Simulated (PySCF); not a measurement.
Molecule: `InChI=1S/C7H5NS/c1-2-4-7-6(3-1)5-8-9-7/h1-5H`.

Cartesian coordinates in Å; atom numbers follow the order of the lines, from 1:
```xyz
14

C    -1.5948   -0.8286    0.0231
C    -1.8393    0.5394   -0.1388
C    -0.8058    1.4485   -0.1965
C     0.4914    0.9650   -0.0883
S     2.0050    1.8183   -0.1190
N     2.8960    0.4503    0.0707
C     2.1617   -0.6136    0.1577
C     0.7543   -0.4120    0.0756
C    -0.3126   -1.3127    0.1305
H    -2.4318   -1.5096    0.0637
H    -2.8587    0.8860   -0.2195
H    -0.9907    2.5040   -0.3214
H     2.6437   -1.5682    0.2844
H    -0.1191   -2.3673    0.2555
```

Frames of a GFN2-xTB Langevin trajectory at 400 K; GIAO PBE0/pcSseg-1 shieldings in PySCF, gas phase, non-relativistic; equivalent atoms averaged within each frame.

Chemical shifts δ = σref − σ; 13C (σref 186.93), 1H (σref 31.72) vs TMS; 33S (σref 503.73) against CS2; 15N (σref 267.73) vs NH3, all at this level. The references are static minima.

Problem. How do the shifts (ppm) fluctuate along the trajectory?

Solution. 
| time (fs) | C4 | C7 | C1 | C8 | C2 | C3 | C9 | S5 | N6 | H13 |
| --- | --- | --- | --- | --- | --- | --- | --- | --- | --- | --- |
| optimised geometry | 163.0 | 157.6 | 129.8 | 139.3 | 131.7 | 125.6 | 129.4 | 350 | 349.5 | 8.92 |
| 250 | 184.1 | 156.9 | 138.4 | 133.7 | 129.1 | 127.3 | 125.4 | 433 | 347.4 | 8.95 |
| 425 | 162.4 | 164.2 | 143.5 | 137.7 | 139.9 | 127.2 | 137.1 | 362 | 373.8 | 9.28 |
| 625 | 162.0 | 159.0 | 130.3 | 141.6 | 137.9 | 120.0 | 122.3 | 340 | 341.7 | 8.32 |
| 800 | 170.7 | 152.8 | 132.3 | 145.8 | 134.3 | 127.2 | 122.6 | 300 | 333.7 | 9.36 |
| 1000 | 159.0 | 158.3 | 139.3 | 144.4 | 132.4 | 118.6 | 131.8 | 358 | 334.1 | 8.66 |
| mean of frames | 167.6 | 158.2 | 136.8 | 140.6 | 134.7 | 124.1 | 127.9 | 359 | 346.1 | 8.91 |
| standard deviation | 10.2 | 4.1 | 5.4 | 5.0 | 4.3 | 4.4 | 6.4 | 48 | 16.5 | 0.43 |

5 frames give an uncertainty of the mean of about the standard deviation over 2.2 at best, since frames this close in time may not be independent; classical motion lacks zero-point vibration, and the reference would need the same averaging.

Timing: 6 timed runs behind this (PBE0/pcSseg-1 NMR shielding; inputs of 14 atoms) needed 20 to 26 s of wall time each (median 21 s), on one thread of Intel Xeon Platinum 8581C (where recorded). Some hosts were shared with other jobs, which can slow a run.
